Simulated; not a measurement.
Results of a calculation; reference values are marked as such.
Th4+, configuration [Rn]. Level of theory: Dirac Kohn-Sham, PBE, spin-unpolarised, spherical densities, point nucleus (a radial shooting solver on a logarithmic mesh with Libxc functionals).

Normalised radial functions P(r) = r R(r) (large component), r in bohr:

```
   r/bohr * 5d3/2, o 6p3/2 (the largest magnitude, 1.19, reaches the edge; | marks zero, & curves that meet)
0.0006435                             &
0.0009991                             &
 0.001564                             &
 0.002428                             &
  0.00377                             &
 0.005854                             *o
  0.00909                             *o
  0.01411                             |*o
  0.02191                             | *o
  0.03403                             |   &
  0.05283                             | o     *
  0.08203                          o  |          *
   0.1284                        o    |     *
   0.1994                     *       | o
   0.3096               *             |      o
   0.4806                        o    |     *
   0.7463                    o        |                          *
    1.159                             |         o         *
    1.799                             |    *              o
    2.794                             *        o
    4.338                             *o
```

5d3/2: eigenvalue -127.57 eV, 2 radial nodes at r = 0.158, 0.436 bohr, <r> = 0.912 bohr, 90 % of the charge inside 1.33 bohr. 6p3/2: eigenvalue -52.758 eV, 4 radial nodes at r = 0.0640, 0.180, 0.415, 0.951 bohr, <r> = 1.86 bohr, 90 % of the charge inside 2.65 bohr.

Cost: the calculation behind this needed 0.18 s of wall time on one thread (processor not recorded).
